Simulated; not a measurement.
CF3O2S, doublet (typed; the unrestricted solution is spin-contaminated), geometry from GFN2-xTB.

Here is a job for the program.
Input:
```yaml
crystal:
  periodic: [false, false, false]
  atoms:
    - {symbol: O, position_ang: [1.36758155, -1.42971649, 0.04512184]}
    - {symbol: S, position_ang: [1.11087261, -0.06550588, -0.33570225]}
    - {symbol: O, position_ang: [1.64565921, 0.98151974, 0.49480224]}
    - {symbol: C, position_ang: [-0.92708388, 0.11038233, -0.01858333]}
    - {symbol: F, position_ang: [-1.17059469, -0.09972883, 1.25864059]}
    - {symbol: F, position_ang: [-1.31047891, 1.32712247, -0.36763597]}
    - {symbol: F, position_ang: [-1.55419135, -0.78612986, -0.76174425]}
basis:
  gaussian:
    orbitals: STO-3G
magnetization: {spin_polarized: true, initial_magnetization: 1}
correlation: {method: mp2, electrons: outside_noble_gas}
accuracy: high
```

Task: What does this run give for the number of basis functions, MP2 correlation energy, SCF-reference <S^2>, total energy?

Result: 
The number of basis functions is 39, the MP2 correlation energy is -0.1850 Eh and the SCF-reference <S^2> comes out as 1.204. The total energy is -872.2707 Eh.

Task: Roughly what does it cost on one core?

Result: around 18 core-seconds (rough).
